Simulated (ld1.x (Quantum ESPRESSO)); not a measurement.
## Pseudopotential generation for Am (Z = 95): TM semilocal, PBE, scalar-relativistic.

The input file (ld1.x (Quantum ESPRESSO) 7.5):

```
&input
   title='Am', zed=95., rel=1, dft='PBE', iswitch=3,
   config='[Rn] 5f7 6d1 7s1 7p0',
   nld=4, rlderiv=3.70, eminld=-6.0, emaxld=5.0, deld=0.02
 /
 &inputp
   pseudotype=1, tm=.true., lloc=3,
   nlcc=.true., new_core_ps=.true.,
   file_pseudopw='Am.pp', file_wfcaegen='ae.wfc', file_wfcncgen='nc.wfc'
 /
4
6S  1  0   2.00   0.00  0.70  0.70  0.0
6P  2  1   6.00   0.00  1.80  1.80  0.0
6D  3  2   1.00   0.00  3.40  3.40  0.0
5F  4  3   7.00   0.00  1.20  1.20  0.0
 &test
   configts(1)='5f7 6s2 6p6 6d1 7s1 7p0'
 /
```

Command:

```bash
ld1.x < Am.in > Am.out
```

Output (shortened: banner, matrices, multipoles, cross overlaps and the repeated all-electron block are left out):

```
[... start of the log left out ...]
     Computing the partial wave expansion
     R is outside the sphere for l=    0 j= 0.00
     R is outside the sphere for l=    1 j= 0.00
     R is outside the sphere for l=    2 j= 0.00
       no projector for channel:   3

     ---------------------- Testing the pseudopotential ----------------------

     Am
     scalar relativistic calculation

     atomic number is 95.00   valence charge is 17.00
     dft =PBE   lsd =0 sic =0 latt =0  beta=0.20 tr2=1.0E-14
     mesh =1293 r(mesh) =  99.09937 xmin = -7.00 dx = 0.01250

     n l     nl             e AE (Ry)        e PS (Ry)    De AE-PS (Ry)
     4 3     5F   1( 7.00)       -0.15696       -0.00000       -0.15696  !
     1 0     6S   1( 2.00)       -3.70286       -3.70286        0.00000
     2 1     6P   1( 6.00)       -1.65088       -0.00000       -1.65088  !
     3 2     6D   1( 1.00)       -0.07495       -0.00000       -0.07495  !
     2 0     7S   1( 1.00)       -0.27614       -0.00000       -0.27614  !
     3 1     7P   1( 0.00)       -0.07079       -0.09203        0.02124  !

     eps = 3.3E+00  iter =201

     Etot =  -60780.651076 Ry,  -30390.325538 Ha, -826962.886355 eV
     Etotps =  -157.090200 Ry,     -78.545100 Ha,   -2137.321053 eV

     Ekin =      41.828694 Ry,      20.914347 Ha,     569.108369 eV
     Encl =    -172.971655 Ry,     -86.485827 Ha,   -2353.399254 eV
     Ehrt =      55.231220 Ry,      27.615610 Ha,     751.459024 eV
     Ecxc =    -107.926712 Ry,     -53.963356 Ha,   -1468.417718 eV
     (Ecc =     -96.198117 Ry,     -48.099058 Ha,   -1308.842053 eV)
     Epseu=      26.748253 Ry,      13.374127 Ha,     363.928525 eV

     ---------------------- End of pseudopotential test ----------------------
```

The run took about 2.4 s on one core of a shared server CPU.
